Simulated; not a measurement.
Reactions of F3H3Si2 (`F[Si](F)(F)[SiH3]`).

Isolated molecules relaxed with PBE0-D4/def2-TZVP; ΔE leaves out vibrations. CCSD(T)/CBS is the MP2 limit (def2-TZVPP, def2-QZVPP) plus CCSD(T) − MP2 in def2-TZVPP, frozen cores. This one scheme is used for every species, atoms too. Functionals use def2-TZVPP. B3LYP here is the variant with VWN-RPA as its local correlation; programs differ in this. No spin–orbit coupling; open shells (•) take unrestricted orbitals. Spin–orbit coupling would lower the free atoms: a little for F, Si. def2 core potentials past Kr. Bonds to Br, Ge, In, Te are less sure, by a few kJ/mol each and by 10 to 20 or more in all where they break to atoms, as the def2 sets lack core-valence functions. Scalar relativity is left out up to krypton. One conformer a species, not always the lowest.

```csv
reaction,CCSD/CBS(def2) (kcal/mol),B3LYP-D4 (kcal/mol),ωB97X-V (kcal/mol),HF/CBS(def2) (kcal/mol)
`F[Si](F)(F)[SiH3]` + HCl → `F[Si](F)([SiH3])Cl` + H–F,12.5,12.3,12.4,16.3
`F[Si](F)(F)[SiH3]` + `OC[TeH]` → `[SiH3]OC[TeH]` + `F[SiH](F)F`,-23.3,-21.7,-21.1,-27.0
`F[Si](F)(F)[SiH3]` + `F[Si](F)(F)S` → `F[Si](F)(F)S[Si](F)(F)F` + SiH₄,-13.9,-14.1,-13.7,-14.8
`F[Si](F)(F)[SiH3]` + `[Cl][In]([Br])[Br]` → `F[Si](F)([SiH3])Cl` + `[F][In]([Br])[Br]`,27.5,25.8,25.3,31.0
`F[Si](F)(F)[SiH3]` + `C=O` → `O=C[Si](F)(F)[SiH3]` + H–F,43.1,42.2,42.5,49.2
`F[Si](F)(F)[SiH3]` → 3 F• + 3 H• + 2 Si•,712.2,710.0,719.6,546.9
`F[Si](F)(F)[SiH3]` + `[BH2][AlH][OH]` → `[BH2][AlH][O][SiH3]` + `F[SiH](F)F`,-29.0,-27.1,-26.6,-35.9
`F[Si](F)(F)[SiH3]` + ethylene → `C=C[Si](F)(F)[SiH3]` + H–F,36.2,35.6,35.9,42.0
`F[Si](F)(F)[SiH3]` + `CB[SiH2]O` → `F[SiH](F)[SiH3]` + `CB(F)[SiH2]O`,5.3,3.3,3.5,5.6
`F[Si](F)(F)[SiH3]` + `S[CH2][GeH3]` → `[SiH3][GeH2][CH2]S` + `F[SiH](F)F`,-7.1,-6.1,-5.5,-5.7
```

(1) Give the CCSD(T)/CBS values in the same order. (Estimate.)

Largest T1 diagnostic: 0.015, for `C=O`.

Answers

(1) The calculation gave: 11.8, -22.9, -14.2, 26.7, 42.2, 721.0, -28.1, 35.3, 4.9, -7.3 kcal/mol.

Wall times of runs on species here (2 to 12 atoms): PBE0-D4/def2-TZVPP single point (23 runs), 0.15 to 7.5 s each on 2 to 4 threads, plus one NVIDIA H100 GPU for 2 of the runs; PBE0-D4/def2-TZVP vibrational analysis (19 runs), 1.2 s to 4.1 min each on 2 to 4 threads, plus one NVIDIA H100 GPU for one of the runs. They ran on various AMD EPYC and Arm Neoverse processors (where recorded). Some hosts and some GPUs were shared, so the times are rough. The program was a development build.
